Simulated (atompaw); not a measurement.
**PBE PAW (atompaw) dataset for nickel (Ni), scalar-relativistic all-electron reference.**

nickel, PAW, made with atompaw 4.2.0.5 (PBE, scalar-relativistic). Core [Ne], reference 3s2 3p6 3d8 4s2 4p0. Waves: 3s (bound): rc 0.95 bohr; 4s (bound): rc 1.05 bohr; 3p (bound): rc 0.85 bohr; 4p (bound, empty): rc 1.95 bohr; 3d (bound): rc 1.95 bohr; 3d channel at 4.5 Ry: rc 1.95 bohr. Local part: troulliermartins scheme with l = 3 at 1 Ry, radius 1.80 bohr. Core correction: smooth core density matched at 1.65 bohr. Augmentation charge: sinc compensation charge, radius 1.55 bohr; PAW radius 1.95 bohr; waves and projectors: custom polynom2 7 10 vanderbiltortho.

All-electron outer shells of the reference configuration (PBE, scalar-relativistic, ld1.x):

```json
{"shell": "2s", "level (eV)": "-981.83", "outermost node (bohr)": "0.07", "outermost maximum (bohr)": "0.21"}
{"shell": "2p", "level (eV)": "-844.68", "outermost node (bohr)": "–", "outermost maximum (bohr)": "0.16"}
{"shell": "3s", "level (eV)": "-111.06", "outermost node (bohr)": "0.30", "outermost maximum (bohr)": "0.64"}
{"shell": "3p", "level (eV)": "-71.39", "outermost node (bohr)": "0.27", "outermost maximum (bohr)": "0.65"}
{"shell": "3d", "level (eV)": "-8.87", "outermost node (bohr)": "–", "outermost maximum (bohr)": "0.63"}
{"shell": "4s", "level (eV)": "-5.64", "outermost node (bohr)": "0.92", "outermost maximum (bohr)": "2.24"}
{"shell": "4p", "level (eV)": "-1.22", "outermost node (bohr)": "1.00", "outermost maximum (bohr)": "3.17"}
```

**Question.** Does the generator finish with these settings?

**Answer.** Yes, a potential is produced.

**Question.** Is the overlap operator S = 1 + Σ q|β⟩⟨β| positive definite (Bessel basis up to 400 Ry)?

**Answer.** Yes: its lowest eigenvalue is 0.56 (p channel).

A Bessel basis up to 400 Ry misses an occupied level by 1.19 Ry, so cutoffs and ghosts were not judged.

Time and hardware: the atompaw run behind this took 6.8 s (wall time) on one thread (processor not recorded).
